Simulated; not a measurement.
A set of 12 reactions (substitution), with CCSD(T)/CBS values in kJ/mol:

```
                                                           reaction     ΔE
                     `NC[O][InH2]` + CH₃NH₂ → `CNCN` + `[OH][InH2]`  -14.5
           `C=[CH][GeH2][SiH3]` + `CCN` → `C=CNCC` + `[SiH3][GeH3]`   19.9
`CC(=O)OC1CCCCC1` + `O[SiH](F)F` → `CC(=O)O[SiH](F)F` + `OC1CCCCC1`    8.5
                  `CC(=O)OC1CCCCC1` + H₂S → `SC1CCCCC1` + `CC(=O)O`  -38.1
                         `C=CCCCCCCCC` + HCl → `CCCCCCCCCl` + `C=C`   12.1
                           `CC(Cl)C=N` + H₂Se → `N=C[SeH]` + `CCCl`   13.5
                          `C=C=C(C)OC` + HCl → `C=C=C(C)Cl` + CH₃OH  -12.1
    `[SiH3]B[CH2][SnH3]` + `[SiH3]S` → `[SiH3]BCS[SiH3]` + `[SnH4]`   82.9
              `CC(C)C=O` + `OC(F)[SiH3]` → `O=COC(F)[SiH3]` + `CCC`  -27.7
               `C=CC=C` + `O[SiH2][SeH]` → `C=C[Se][SiH2]O` + `C=C`   31.9
                  `FC[C@@H](F)[C@H](F)CF` + HI → `FCI` + `FCC(F)CF`   26.5
  `C=C(Cl)OC` + `O[SiH]([SiH3])S` → `CO[SiH]([SiH3])S` + `C=C(O)Cl`    5.1
```

Isolated molecules relaxed with PBE0-D4/def2-TZVP; ΔE leaves out vibrations. CBS: MP2 limit from def2 TZ/QZ plus the TZ coupled-cluster correction, frozen cores. This one scheme is used for every species. Functionals use def2-TZVPP. B3LYP here is the variant with VWN-RPA as its local correlation; programs differ in this. Elements past krypton have def2 core potentials. For Ge, I, In, Se, Sn outer-core shells are correlated without core-valence functions, which leaves a few kJ/mol of doubt a bond. Scalar relativity is left out up to krypton. One conformer a species, not always the lowest.

Q: Give the mean, mean absolute and largest difference (level minus CCSD(T)/CBS, kJ/mol) for: PBE-D4, r2SCAN-D4, PBE0-D4, B3LYP-D4, ωB97X-V, ωB97M-V, B2PLYP, r2SCAN, B3LYP, CCSD(T)/def2-TZVPP, HF/def2-QZVPP, MP2/def2-QZVPP, MP2/CBS(def2), CCSD/CBS(def2). (An estimate is asked.)

A: The calculation gave: 
| level | mean | mean absolute | largest |
| --- | --- | --- | --- |
| PBE-D4 | -4.9 | 5.9 | -18.1 |
| r2SCAN-D4 | -3.2 | 5.3 | -17.2 |
| PBE0-D4 | -3.4 | 4.7 | -15.3 |
| B3LYP-D4 | -3.6 | 5.1 | -14.8 |
| ωB97X-V | -1.9 | 4.8 | -17.2 |
| ωB97M-V | -1.2 | 3.5 | -11.4 |
| B2PLYP | -3.4 | 4.8 | -10.3 |
| r2SCAN | -3.9 | 5.9 | -17.1 |
| B3LYP | -5.2 | 8.4 | -19.2 |
| CCSD(T)/def2-TZVPP | 0.7 | 2.5 | 5.9 |
| HF/def2-QZVPP | -3.7 | 10.2 | -27.6 |
| MP2/def2-QZVPP | -1.1 | 3.0 | -9.0 |
| MP2/CBS(def2) | -1.3 | 3.6 | -10.6 |
| CCSD/CBS(def2) | -0.1 | 1.3 | -2.9 |

The largest T1 diagnostic in the set is 0.017, for `[OH][InH2]` (customary mark 0.02).

CCSD(T)/CBS is a level of theory with its own doubt, and the functionals carry their triple-zeta basis error, so these figures describe this set and don't rank the functionals.

Wall times of runs on species here (2 to 30 atoms): PBE0-D4/def2-TZVPP single point (45 runs), 0.2 to 15 s each on 2 to 4 threads, plus one NVIDIA H100 GPU for 8 of the runs; B97M-V/def2-TZVPP single point (33 runs), 0.55 to 26 s each on 2 to 4 threads, plus one NVIDIA H100 GPU for 4 of the runs; wB97M-V/def2-TZVPP single point (45 runs), 0.7 to 39 s each on 2 to 4 threads, plus one NVIDIA H100 GPU for 8 of the runs; PBE0-D4/def2-TZVP vibrational analysis (30 runs), 1.5 s to 10 min each on 2 to 4 threads, plus one NVIDIA H100 GPU for one of the runs. They ran on various AMD EPYC, Arm Neoverse and Intel Xeon processors (where recorded). Some hosts and some GPUs were shared, and the program was a development build.
